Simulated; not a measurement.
Polarisabilities and homonuclear dispersion coefficients (atomic units). All-electron calculation, scalar-relativistic Kohn-Sham, LDA (Slater exchange, Perdew-Wang correlation), spin-polarised, spherical densities, finite nucleus; open shells are filled with parallel spins first (spin-orbit coupling, left out, can overturn this in heavy ions); Fermi nuclear charge, rms radius of each element as measured or else 0.836 A^(1/3) + 0.57 fm. Program: a radial shooting solver on a logarithmic mesh with Libxc functionals. Response by self-consistent Sternheimer equations with the Hartree and adiabatic LDA kernel, the relativistic mass of each level held fixed and spin-orbit coupling left out. For heavy and open-shell atoms this level of theory can miss by tens of per cent. "Uncoupled" leaves out the induced potential. Quadrupole and octupole values are given only where no p, d or f shell is open.

species     configuration  alpha1 (bohr^3)  alpha1, uncoupled  alpha2 (bohr^5)  alpha3 (bohr^7)     C6    C8  recommended alpha1
Bk           [Rn] 5f9 7s2            123.8              236.2                -                -   1816     -          125 +/- 25
Rh           [Kr] 4d8 5s1            51.34              86.70                -                -  453.6     -           66 +/- 10
P2+          [Ne] 3s2 3p1            9.037              15.25                -                -  32.27     -                   -
Pa       [Rn] 5f2 6d1 7s2            153.7              380.7                -                -   2625     -          154 +/- 20
Ag+             [Kr] 4d10            10.74              16.92            73.00            459.6  64.57  1476                   -
Mn3+             [Ar] 3d4            2.082              2.619                -                -  5.211     -                   -
Zr3+             [Kr] 4d1            5.661              8.133                -                -  23.49     -                   -

Recommended values: Schwerdtfeger and Nagle, table of static dipole polarisabilities (2023 update), measured or computed.

Run times: 7 timed runs behind this took 0.33 to 2.2 s of wall time each (median 0.84 s), on one thread (processor not recorded).
